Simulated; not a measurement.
Species: the antimony ion Sb2+. Configuration: [Kr] 4d10 5s2 5p1 (the NIST ground configuration). Calculated with a radial shooting solver on a logarithmic mesh with Libxc functionals: scalar-relativistic Kohn-Sham, LDA (Slater exchange, Perdew-Wang correlation), spin-polarised, spherical densities, point nucleus; open shells are filled with parallel spins first (spin-orbit coupling, left out, can overturn this in heavy ions).

Normalised radial functions P(r) = r R(r), r in bohr:

```
   r/bohr * 4p up, o 5p down (the largest magnitude, 1.23, reaches the edge; | marks zero, & curves that meet)
0.0009858                             &
 0.001336                             &
 0.001811                             &
 0.002454                             &
 0.003352                             &
 0.004543                             &
 0.006158                             o*
 0.008345                             o*
  0.01131                             |o*
  0.01533                             |o *
  0.02077                             |o  *
  0.02815                             | o   *
  0.03846                             |  o    *
  0.05213                             |  o      *
  0.07065                             |  o      *
  0.09574                             | o    *
   0.1298                            *o
   0.1759                   *      o  |
   0.2383              *         o    |
    0.323                   *      o  |
   0.4413                             |  o   *
    0.598                             |      o               *
   0.8105                             |     o                    *
    1.098                           o |                  *
    1.489                  o          |        *
    2.018             o               | *
    2.734               o             *
    3.706                     o       *
    5.063                          o  *
    6.861                            o*
    9.299                             &
     12.6                             &
```

4p up: eigenvalue -120.15 eV, 2 radial nodes at r = 0.126, 0.395 bohr, <r> = 0.852 bohr, 90 % of the charge inside 1.25 bohr. 5p down (empty): eigenvalue -19.970 eV, 3 radial nodes at r = 0.125, 0.383, 1.03 bohr, <r> = 2.48 bohr, 90 % of the charge inside 3.64 bohr.

Cost: the calculation behind this needed 0.25 s of wall time on one thread (processor not recorded).
